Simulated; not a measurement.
Exchange energies: the exact (Fock) value of the Kohn-Sham orbitals and density-functional approximations, as 100 (|E| - |E exact|)/|E exact|, negative where the magnitude is too small. Species: Bh [Rn] 5f14 6d5 7s2; H 1s1; Mt4+ [Rn] 5f14 6d5. Calculated with a radial shooting solver on a logarithmic mesh with Libxc functionals: non-relativistic Kohn-Sham, r2SCAN, spin-polarised, spherical densities, point nucleus; meta-GGA in the generalised Kohn-Sham scheme. Every spin shell is full or empty, so the densities are truly spherical. Functionals are evaluated on that one density, not self-consistently.

functional	Bh	H	Mt4+
exact (hartree)	-553.145	-0.310339	-568.800
LDA	-3.34	-14.12	-3.34
PBEsol	-1.61	-6.16	-1.62
revPBE	-0.27	-0.39	-0.30
PW91	+0.02	-1.56	0.00
SOGGA	-1.61	-6.38	-1.62
B86b	-0.04	-0.91	-0.06
EV93	-0.59	+4.01	-0.61
APBE	+0.17	-0.31	+0.15
MVS	+0.03	+0.13	+0.02

Cost: 3 timed runs behind this needed 0.05 to 0.37 s of wall time each, on one thread (processor not recorded).
